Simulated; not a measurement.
Consider the ligand exchange at the Si–C bond: `C[Si](O)(Cl)C#N` + CH₃OH → `CO[Si](C)(O)Cl` + `C#N`.

Calculated with an electronic-structure code (gas phase, PBE0-D4/def2-TZVP geometries, no zero-point term in ΔE). CCSD(T)/CBS is the MP2 limit (def2-TZVPP, def2-QZVPP) plus CCSD(T) − MP2 in def2-TZVPP, frozen cores. This one scheme is used for every species. Each species was taken in one conformer, which may not be the lowest.

`C[Si](O)(Cl)C#N`:

Cartesian coordinates in Å:
```
C -1.027 -0.655 0.797
Si 0.438 -0.071 -0.140
O 1.405 0.781 0.848
Cl 1.447 -1.614 -1.023
C -0.082 1.015 -1.551
N -0.418 1.704 -2.411
H -1.705 -1.206 0.143
H -0.713 -1.313 1.610
H -1.563 0.196 1.222
H 2.216 1.161 0.505
```

CH₃OH:

```xyz
6

C     0.028    0.288   -0.207
O    -0.431   -0.493    0.872
H    -0.457    1.261   -0.127
H    -0.237   -0.145   -1.180
H     1.114    0.446   -0.178
H    -0.017   -1.357    0.820
```

`CO[Si](C)(O)Cl`:

Cartesian coordinates in Å:
```
C -0.928 -0.734 -1.666
O -0.974 0.243 -0.652
Si -0.156 0.218 0.756
C 1.660 0.474 0.582
O -0.750 1.397 1.704
Cl -0.492 -1.634 1.619
H -1.161 -1.728 -1.271
H 0.058 -0.767 -2.143
H -1.669 -0.472 -2.423
H 2.147 0.432 1.557
H 2.102 -0.297 -0.052
H 1.859 1.450 0.134
H -1.696 1.418 1.854
```

`C#N`:

Z-matrix (Å, degrees):
```
C
N 1 1.146
H 1 1.069 2 180.0
```

```json
{"species": "`C[Si](O)(Cl)C#N`", "HF/def2-QZVPP energy (Eh)": "-956.08744"}
{"species": "CH₃OH", "HF/def2-QZVPP energy (Eh)": "-115.10098"}
{"species": "`CO[Si](C)(O)Cl`", "HF/def2-QZVPP energy (Eh)": "-978.30306"}
{"species": "`C#N`", "HF/def2-QZVPP energy (Eh)": "-92.91634"}
```

**Question.** Work out ΔE.

**Answer.** ΔE = (-978.30306) + (-92.91634) − (-956.08744) − (-115.10098) = -0.03098 Eh = -0.84 eV. CCSD(T)/CBS gives -0.79 eV.

Largest T1 diagnostic among the species: 0.014.

In def2-TZVPP, CCSD(T) changes the Hartree–Fock value by +0.05 eV (the triples alone add +0.01 eV) and MP2 changes it by +0.06 eV. The D4 term adds −0.05 eV with B3LYP and −0.03 eV with PBE0; it sums over pairs of atoms, weighted by their polarisabilities, and B3LYP, whose exchange is more repulsive, gets the larger term.

B3LYP here is the variant with VWN-RPA as its local correlation; programs differ in this.

Wall times of runs on species here (3 to 13 atoms): PBE0-D4/def2-TZVPP single point (4 runs), 0.3 to 3.6 s each on 2 to 4 threads, plus one NVIDIA H100 GPU for one of the runs; MP2/def2-QZVPP single point (2 runs), 5.5 to 24 s each on 2 to 4 threads, plus one NVIDIA H100 GPU for one of the runs; PBE0-D4/def2-TZVP vibrational analysis (2 runs), 3.6 to 29 s each on 2 threads; CCSD(T)/def2-QZVPP single point (2 runs), 3.6 to 87 s each on 2 threads. They ran on AMD EPYC 7R13 or Arm Neoverse V2 (where recorded). Some hosts and some GPUs were shared with other jobs. The program was a development build.
